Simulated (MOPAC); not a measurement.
MOPAC input (PM3):

```
PM3 PRECISE GNORM=0.05 LET XYZ GEO-OK AUX(PRECISION=9) THREADS=1
ClLi

Li   -0.00000000 1   -0.00000000 1   -1.71438700 1
Cl    0.00000000 1    0.00000000 1    0.30253900 1
```

From the output:

```
                                                       MOPAC v23.2.5 Linux

          FINAL HEAT OF FORMATION =        -47.97197 KCAL/MOL =    -200.71473 KJ/MOL

          COSMO AREA              =         79.27 SQUARE ANGSTROMS
          COSMO VOLUME            =         62.82 CUBIC ANGSTROMS

          GRADIENT NORM           =          0.00007          =       0.00005 PER ATOM
          IONIZATION POTENTIAL    =          9.680452 EV
          HOMO LUMO ENERGIES (EV) =         -9.680 -1.191
          NO. OF FILLED LEVELS    =          4
          MOLECULAR WEIGHT        =         42.3930         POINT GROUP:  C*v

          MOLECULAR DIMENSIONS (Angstroms)

            Atom       Atom       Distance
           Cl     2   Li     1     1.88407
           Cl     2   Li     1     0.00000
           Li     1   Cl     2     0.00000

          SCF CALCULATIONS        =          6

   ATOM   CHEMICAL          X               Y               Z
  NUMBER   SYMBOL      (ANGSTROMS)     (ANGSTROMS)     (ANGSTROMS)

     1      Li          0.00000000  *   0.00000000  *  -1.64796075  *
     2      Cl         -0.00000000  *  -0.00000000  *   0.23611275  *

                             CARTESIAN COORDINATES

   1   Li        0.000000000     0.000000000    -1.647960745
   2   Cl       -0.000000000    -0.000000000     0.236112745

           Empirical Formula: Li Cl  =     2 atoms

      MOLECULAR POINT GROUP   :   C*v

                  EIGENVALUES
 -54.44302  -9.85933  -9.68045  -9.68045  -1.19057   1.09411   1.09411   2.86256

              NET ATOMIC CHARGES AND DIPOLE CONTRIBUTIONS

  ATOM NO.   TYPE          CHARGE      No. of ELECS.   s-Pop       p-Pop
    1         Li           0.568327        0.4317     0.08999     0.34169
    2         Cl          -0.568327        7.5683     1.93954     5.62879
 DIPOLE           X         Y         Z       TOTAL
 POINT-CHG.     0.000     0.000    -5.143     5.143
 HYBRID        -0.000     0.000    -1.396     1.396
 SUM           -0.000     0.000    -6.540     6.540

          ATOMIC ORBITAL ELECTRON POPULATIONS

     Atom    s        px        py        pz
    1 Li   0.08999   0.11848   0.11848   0.10474
    2 Cl   1.93954   1.88152   1.88152   1.86574

 **********************
 *                    *
 * JOB ENDED NORMALLY *
 *                    *
 **********************

 == MOPAC DONE ==
```

The geometry given is a B3LYP-D3(BJ)/def2-TZVP minimum.
